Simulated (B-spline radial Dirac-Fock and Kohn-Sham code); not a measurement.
Levels of muonic ¹⁵⁸Gd

Nucleus: ¹⁵⁸Gd, uniformly charged sphere, rms radius 5.1569 fm (measured, Angeli and Marinova 2013).

Method: the Dirac equation of a negative muon with reduced mass in the field of a spherical finite nucleus, with the Uehling potential to all orders; nuclear polarisation, deformation, hyperfine structure, self-energy, higher-order vacuum polarisation, relativistic recoil and electron screening are left out. Computed with a B-spline atomic structure program. For strongly deformed nuclei the low levels mix with nuclear rotations, which this model lacks.

```tsv
level	binding (keV)	point nucleus, no QED (keV)	vacuum polarisation (keV)	⟨r⟩ (fm)
1s1/2	7455	12220	48.819	9.2
2s1/2	2349	3101	12.152	29.2
2p1/2	2974	3101	18.883	19.3
2p3/2	2878	2919	17.439	20.1
3s1/2	1123	1358	4.434	61.3
3p1/2	1314	1358	6.065	48.6
3p3/2	1288	1303	5.744	49.6
3d3/2	1308	1303	5.332	40.7
3d5/2	1292	1287	5.106	41.5
4d3/2	734.3	732.3	2.256	81.9
4d5/2	727.5	725.5	2.169	82.9
4f5/2	727.3	725.5	1.849	70.9
4f7/2	724.0	722.1	1.815	71.4
5f5/2	465.2	464.3	0.907	124.4
5f7/2	463.5	462.6	0.891	125.0
5g7/2	463.4	462.6	0.743	109.0
5g9/2	462.3	461.6	0.735	109.4
6g7/2	321.7	321.3	0.402	174.6
6g9/2	321.1	320.7	0.398	175.1
6h9/2	321.1	320.7	0.322	155.1
6h11/2	320.7	320.3	0.320	155.5
```

Task: By how much does the finite nuclear size lower the 1s binding energy?

Result: By 4816 keV, 39.41 % of the point-nucleus value (point value plus vacuum polarisation less the binding energy). The 1s orbit has ⟨r⟩ = 9.2 fm.
